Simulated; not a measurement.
Correlation energies from several functionals, in hartree. Species: Mg+ [Ne] 3s1; Zn+ [Ar] 3d10 4s1; Rf2+ [Rn] 5f14 7s2; Mn22+ [He] 2s1. All-electron calculation, non-relativistic Kohn-Sham, LDA (Slater exchange, Perdew-Wang correlation), spin-polarised, spherical densities, point nucleus. Program: a radial shooting solver on a logarithmic mesh with Libxc functionals. Every spin shell is full or empty, so the densities are truly spherical. Functionals are evaluated on that one density, not self-consistently.

| functional | Mg+ | Zn+ | Rf2+ | Mn22+ |
|---|---|---|---|---|
| PW92 | -0.84139 | -2.6069 | -11.119 | -0.31099 |
| VWN5 | -0.84569 | -2.6195 | -11.162 | -0.31190 |
| Chachiyo | -0.82560 | -2.5669 | -11.010 | -0.30784 |
| PBE | -0.38144 | -1.3749 | -6.6918 | -0.058825 |
| LYP | -0.42840 | -1.3973 | -5.7082 | -0.091249 |
| P86 | -0.42706 | -1.5594 | -7.4923 | -0.16989 |
| PW91 | -0.42024 | -1.4938 | -7.1587 | -0.084292 |
| AM05 | -0.75795 | -2.4018 | -10.537 | -0.27237 |
| r2SCAN | -0.38268 | -1.3998 | -6.7722 | -0.061959 |
| B95 | -0.44131 | -1.6465 | -8.3985 | -0.11098 |
| Tao-Mo | -0.34361 | -1.3111 | -6.5746 | -0.041578 |

Cost: 4 timed runs behind this took 0.11 to 0.52 s of wall time each, on one thread (processor not recorded).
